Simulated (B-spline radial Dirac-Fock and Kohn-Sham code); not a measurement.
# Kohn-Sham estimates against Dirac-Fock for the levels of Bh⁶³⁺

System: bohrium as Bh⁶³⁺, configuration [Kr] 4d8 (predicted ground configuration).

The density-functional columns are spherical, spin-unpolarised Dirac-Kohn-Sham results without Breit or QED terms: −ε is minus the orbital energy of the initial state and ΔSCF the difference of two total energies. The reference in the last column comes from Dirac-Fock (average of configuration) total-energy differences with a finite nucleus, the Breit interaction including its frequency dependence, and self-energy and vacuum-polarisation corrections. All numbers are from a radial finite-basis atomic code, in eV; a selection of levels is shown. For the 1s level of heavy atoms much of the gap between ΔSCF and the reference is the Breit and QED part, -1275.4 eV here; for other levels the error of the functional can be larger.

| level | LDA −ε | LDA ΔSCF | Dirac-Fock |
| --- | --- | --- | --- |
| K (1s) | 172773.0 | 173826.8 | 172527.2 |
| L1 (2s) | 37245.3 | 37484.5 | 37455.5 |
| L2 (2p1/2) | 36318.0 | 36628.6 | 36413.5 |
| L3 (2p3/2) | 27931.5 | 28154.4 | 28126.0 |
| M1 (3s) | 12434.2 | 12528.3 | 12590.8 |
| M2 (3p1/2) | 11998.2 | 12099.6 | 12118.5 |
| M3 (3p3/2) | 9950.2 | 10035.3 | 10074.9 |
| N1 (4s) | 5661.1 | 5710.1 | 5738.0 |
| N2 (4p1/2) | 5459.4 | 5509.5 | 5515.4 |
| N3 (4p3/2) | 4782.3 | 4826.5 | 4842.8 |
| N4,5 (4d) | 4403.3 | 4448.9 | 4443.6 |

Values without a named source are computed, but for edge energies of neutral atoms, which are taken from tables.
